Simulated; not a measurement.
Consider the formal loss of a carbene: `C[SiH2][GeH2][F]` → `[CH2]` (triplet) + `[F][GeH2][SiH3]`.

Computed with an electronic-structure code on PBE0-D4/def2-TZVP structures; ΔE is electronic, products minus reactants. CBS: MP2 limit from def2 TZ/QZ plus the TZ coupled-cluster correction, frozen cores. This one scheme is used for every species. Functionals use def2-TZVPP. B3LYP here is the variant with VWN-RPA as its local correlation; programs differ in this. HSE06 is defined as in plane-wave codes. Triplets are unrestricted, without spin–orbit coupling. For Ge outer-core shells are correlated without core-valence functions, which leaves a few kJ/mol of doubt a bond. Scalar relativity is left out up to krypton. One conformer a species, not always the lowest.

```
             level  ΔE (kJ/mol)  difference from CCSD(T)/CBS
            PBE-D4        484.3                          6.5
          B3LYP-D4        470.0                         -7.8
           ωB97X-V        486.6                          8.8
            revPBE        452.8                        -25.0
              BLYP        455.6                        -22.2
            r2SCAN        455.4                        -22.4
             B3LYP        459.5                        -18.3
           r2SCAN0        450.9                        -26.9
             HSE06        470.8                         -7.0
           LC-ωPBE        467.0                        -10.8
       HF/def2-SVP        327.8                       -150.0
      MP2/def2-SVP        460.6                        -17.2
CCSD(T)/def2-TZVPP        464.8                        -13.0
     HF/def2-QZVPP        325.2                       -152.6
    MP2/def2-QZVPP        487.8                         10.0
SCS-MP2/def2-QZVPP        486.8                          9.0
       CCSD(T)/CBS        477.8                            0
```

Largest T1 diagnostic among the species: 0.012.

From PBE to PBE0 (25 % exact exchange), in def2-TZVPP and without D4, ΔE moves by −7.6 kJ/mol. The D4 term adds +10.5 kJ/mol with B3LYP and +5.7 kJ/mol with PBE0; it sums over pairs of atoms, weighted by their polarisabilities, and B3LYP, whose exchange is more repulsive, gets the larger term.

CCSD(T)/CBS has its own doubt, a few kJ/mol and more with outer-core shells, so smaller differences from it don't rank the levels.

Wall times of runs on species here (3 to 11 atoms): LC-wPBE/def2-TZVPP single point (2 runs), 0.55 to 2.8 s each; PBE0-D4/def2-TZVPP single point (3 runs), 0.5 to 2.8 s each; CCSD(T)/def2-SVP single point (3 runs), 0.46 to 7.5 s each; wB97X-V/def2-TZVPP single point (3 runs), 0.96 to 7.5 s each; PBE0-D4/def2-TZVP relaxation (3 runs), 2.4 to 41 s each; PBE0-D4/def2-TZVP vibrational analysis (3 runs), 1.9 s to 2.4 min each. They ran on 2 to 4 threads of AMD EPYC 7R13 or Arm Neoverse V2 (where recorded). Some hosts were shared with other jobs. The program was a development build.
